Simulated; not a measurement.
Coupled-cluster diagnostics for [NiMe4]2- (C₄H₁₂Ni²⁻).

Geometry of the singlet (PBE-D4/def2-SVPD):

Cartesian coordinates in Å:
```
Ni 0.000 0.000 0.000
C -0.539 0.942 1.684
H -1.365 1.696 1.578
H 0.347 1.480 2.118
H -0.865 0.198 2.460
C 1.326 -1.089 1.034
H 1.070 -2.180 0.949
H 1.404 -0.852 2.129
H 2.354 -0.973 0.595
C 0.538 -0.944 -1.683
H 0.945 -0.200 -2.421
H -0.359 -1.412 -2.172
H 1.311 -1.750 -1.565
C -1.325 1.090 -1.035
H -2.361 0.901 -0.642
H -1.351 0.905 -2.142
H -1.129 2.187 -0.885
```

Correlated methods freeze 9 core orbitals; core or outer-core shells of Ni are correlated, in sets that lack core-valence functions. A multiply charged anion in the gas phase is held together partly by the finite basis.

Q: Estimate the CCSD(T) correlation energy, the shares of MP2 and (T), T1 and the reference's ⟨S²⟩ for: charge -2, singlet, own geometry in def2-SVPD; and the rough time on 4 threads of Intel Xeon 6975P-C on a shared host.

A: 
| state | basis | correlation (eV) | MP2 share (%) | (T) share (%) | T1 | ⟨S²⟩ (pure) | wall time | remarks |
| --- | --- | --- | --- | --- | --- | --- | --- | --- |
| charge -2, singlet, own geometry | def2-SVPD | -35.202 | 90.5 | 4.6 | 0.053 | 0.00 (0.00) | 87 s | HOMO above zero, large T1, restricted SCF unstable |
Customary marks for T1 are 0.02 (closed shells), 0.045 (open shells) and about 0.05 (3d metals). T1 exceeds 0.02 in 1 of 1 rows and 0.045 in 1; the higher it lies, the less the single-reference result can be trusted.
